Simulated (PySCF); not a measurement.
Species: C2H8N2OSi2.
Cartesian coordinates in Å at the PBE0-D3(BJ)/def2-SVP level; atoms count from 1:
```xyz
15
C2H8N2OSi2 angstrom
C     -2.8669    0.2168   -0.2737
O     -1.4676    0.2583   -0.2969
Si    -0.4540   -0.5233    0.7539
N      1.1234   -0.0653    0.1917
Si     2.7126   -0.4902    0.7098
C      3.8819    0.4189   -0.4192
N      4.6002    0.9887   -1.1290
H     -3.2542   -0.8153   -0.3549
H     -3.2785    0.6671    0.6479
H     -3.2503    0.7896   -1.1311
H     -0.6508   -2.0059    0.6976
H     -0.6927   -0.0851    2.1650
H      1.0737    0.5725   -0.6010
H      3.0203   -1.9423    0.5774
H      3.0293   -0.0595    2.1007
```

Computed with core-valence-separated Tamm–Dancoff BHandHLYP/aug-pcX-1 (pcseg-1 on H, def2-SVPD on Si) in PySCF, non-relativistic, gas phase, PBE0-D3(BJ)/def2-SVP geometry. BHandHLYP without relativity tends to put these K edges a few eV too low, so spacings mean more than positions.

(1) What does the O 1s absorption edge look like?

(2) What does the C 1s absorption edge look like?

(3) What does the N 1s absorption edge look like?

Answers

(1) 
```
E (eV)       f  core hole on          main final orbital
532.66  0.0121            O2               LUMO+1 (49 %)
533.52  0.0027            O2                 LUMO (50 %)
533.93  0.0142            O2               LUMO+3 (66 %)
534.46  0.0142            O2                      spread
534.80  0.0130            O2  spread (2 roots, f summed)
534.97  0.0012            O2                      spread
```

The first line with a tenth or more of the strongest one's intensity is at 532.66 eV (f = 0.012), with the hole on O2 (silyl ether oxygen). The strongest listed is at 534.46 eV (f = 0.014; O2).

(2) 
| E (eV) | f | core hole on | main final orbital | polarisation |
| --- | --- | --- | --- | --- |
| 282.97 | 0.0494 | C6 | LUMO (38 %) | across the triple bond |
| 283.04 | 0.0520 | C6 | LUMO+2 (81 %) | across the triple bond |
| 286.39 | 0.0112 | C6 | LUMO (35 %) | mixed |
| 286.71 | 0.0282 | C1 | LUMO+1 (40 %) | – |
| 286.96 | 0.0016 | C6 | LUMO+4 (68 %) | along the triple bond |
| 287.20 | 0.0117 | C6 | spread | across the triple bond |
| 287.25 | 0.0061 | C1 | LUMO+3 (53 %) | – |
| 287.67 | 0.0303 | C1 | spread | – |
| 287.75 | 0.0391 | C1 | LUMO+6 (53 %) | – |
| 288.09 | 0.0130 | C6 | LUMO+10 (62 %) | across the triple bond |

The first line with a tenth or more of the strongest one's intensity is at 282.97 eV (f = 0.049), with the hole on C6 (cyano carbon), polarised across the triple bond: a 1s→π* resonance. The strongest listed is at 283.04 eV (f = 0.052; C6).

(3) 
```json
{"E (eV)": "396.69", "f": "0.0629", "core hole on": "N7", "main final orbital": "LUMO (43 %)", "polarisation": "across the triple bond"}
{"E (eV)": "396.83", "f": "0.0627", "core hole on": "N7", "main final orbital": "LUMO+2 (83 %)", "polarisation": "across the triple bond"}
{"E (eV)": "398.90", "f": "0.0021", "core hole on": "N4", "main final orbital": "LUMO (86 %)", "polarisation": "–"}
{"E (eV)": "399.82", "f": "0.0042", "core hole on": "N4", "main final orbital": "LUMO+1 (77 %)", "polarisation": "–"}
{"E (eV)": "400.12", "f": "0.0295", "core hole on": "N4", "main final orbital": "LUMO+4 (35 %)", "polarisation": "–"}
{"E (eV)": "400.32", "f": "0.0087", "core hole on": "N4", "main final orbital": "LUMO+2 (89 %)", "polarisation": "–"}
{"E (eV)": "400.75", "f": "0.0204", "core hole on": "N4", "main final orbital": "spread", "polarisation": "–"}
{"E (eV)": "401.25", "f": "0.0022", "core hole on": "N4", "main final orbital": "LUMO+5 (45 %)", "polarisation": "–"}
{"E (eV)": "401.39", "f": "0.0001", "core hole on": "N7", "main final orbital": "LUMO+4 (54 %)", "polarisation": "–"}
{"E (eV)": "401.48", "f": "0.0027", "core hole on": "N4", "main final orbital": "LUMO+8 (33 %)", "polarisation": "–"}
{"E (eV)": "401.71", "f": "0.0155", "core hole on": "N4", "main final orbital": "spread", "polarisation": "–"}
```

The first line with a tenth or more of the strongest one's intensity is at 396.69 eV (f = 0.063), with the hole on N7 (cyano nitrogen), polarised across the triple bond: a 1s→π* resonance. It is also the strongest listed.

Roots within 0.03 eV whose holes lie on the same, on equivalent or on shared atoms are summed into one line, and the highest roots are left out, as the search may have cut off their partners. Final orbitals are the ground state's empty Kohn–Sham orbitals. A dash: too weak, shared between unlike atoms, or no plane or axis to refer to.

What length of transition dipole belongs to the line at 534.46 eV?

From f = (2/3) ΔE |μ|² in atomic units, with ΔE = 19.641 Eh and f = 0.0142: |μ| = 0.033 au = 0.08 D.

The list ends where the root search ended, not at a threshold.

Time: 21 s; peak memory 1.1 GiB. Hardware: one thread of an Intel Xeon 6975P-C (shared host).

One conformer stands for the species.
